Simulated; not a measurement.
A set of 12 reactions (isomerisation), with CCSD(T)/CBS values in kJ/mol:

```tsv
reaction	ΔE
`[SiH3][SiH2][GeH2][GeH2][SiH2][GeH3]` → `[SiH3][SiH2][GeH2][GeH2][GeH2][SiH3]`	-14.4
`NC1BN1` → `N=CBN`	-139.4
`CC1(C)C=CC=C1` → `C=C1CCCC1=C`	13.6
`O=CB[SiH3]` → `[SiH3]C1BO1`	-108.1
`C=[CH][AlH][OH]` → `C[CH]1[O][AlH]1`	173.4
`CC(O)(F)CO` → `CCOC(O)F`	26.5
`FC(F)CCC(F)F` → `FC[C@@H](F)[C@H](F)CF`	81.0
`CC(C)=N[SiH3]` → `CC(=N)C[SiH3]`	30.3
`C=C(N)CI` → `CC(=N)CI`	-9.7
`[SiH3]N[SiH2][SeH]` → `N[SiH2][SiH2][SeH]`	63.9
`CN1CCC1` → `C=CN(C)C`	-27.7
`COB(N)O` → `NCB(O)O`	64.1
```

Program: an electronic-structure code. Geometries: PBE0-D4/def2-TZVP. ΔE: electronic, gas phase. CCSD(T)/CBS is the MP2 limit (def2-TZVPP, def2-QZVPP) plus CCSD(T) − MP2 in def2-TZVPP, frozen cores. This one scheme is used for every species. Functionals use def2-TZVPP. B3LYP here is the variant with VWN-RPA as its local correlation; programs differ in this. Elements past krypton have def2 core potentials. For Ge, I, Se outer-core shells are correlated without core-valence functions, which leaves a few kJ/mol of doubt a bond. Scalar relativity is left out up to krypton. Each species was taken in one conformer, which may not be the lowest.

Question: Give the mean, mean absolute and largest difference (level minus CCSD(T)/CBS, kJ/mol) for: PBE-D4, PBE0-D4, B3LYP-D4, ωB97X-V, ωB97M-V, B2PLYP, B3LYP, MP2/def2-TZVPP, SCS-MP2/def2-TZVPP, CCSD/def2-TZVPP, CCSD(T)/def2-TZVPP, HF/def2-QZVPP, MP2/def2-QZVPP, CCSD/CBS(def2). (Estimate.)

Answer: The calculation gave: 
```csv
level,mean,mean absolute,largest
PBE-D4,-2.6,10.0,-29.0
PBE0-D4,-0.8,7.7,19.3
B3LYP-D4,-1.6,5.9,-16.1
ωB97X-V,-0.2,4.7,-12.7
ωB97M-V,-0.2,2.9,8.2
B2PLYP,-0.9,3.8,-9.7
B3LYP,-2.2,6.6,-16.1
MP2/def2-TZVPP,1.4,4.6,-10.6
SCS-MP2/def2-TZVPP,0.5,3.6,10.0
CCSD/def2-TZVPP,-0.1,3.2,-6.0
CCSD(T)/def2-TZVPP,-0.5,2.2,-5.2
HF/def2-QZVPP,2.4,13.7,36.6
MP2/def2-QZVPP,1.7,5.1,-13.5
CCSD/CBS(def2),0.3,1.7,4.9
```

The largest T1 diagnostic in the set is 0.021, for `O=CB[SiH3]` (customary mark 0.02).

CCSD(T)/CBS is a level of theory with its own doubt, and the functionals carry their triple-zeta basis error, so these figures describe this set and don't rank the functionals.

Wall-clock times of runs on species here (9 to 20 atoms): PBE-D4/def2-TZVPP single point (24 runs), 0.85 to 16 s each on 2 to 6 threads, plus one NVIDIA H100 GPU for 8 of the runs; wB97X-V/def2-TZVPP single point (24 runs), 2.1 to 27 s each on 2 to 6 threads, plus one NVIDIA H100 GPU for 8 of the runs; MP2/def2-QZVPP single point (23 runs), 2.7 to 55 s each on 2 to 6 threads, plus one NVIDIA H100 GPU for 8 of the runs; PBE0-D4/def2-TZVP vibrational analysis (9 runs), 1.7 to 6.6 min each on 2 to 4 threads, plus one NVIDIA H100 GPU for one of the runs. They ran on various AMD EPYC, Arm Neoverse and Intel Xeon processors (where recorded). Some hosts and some GPUs were shared, and the program was a development build.
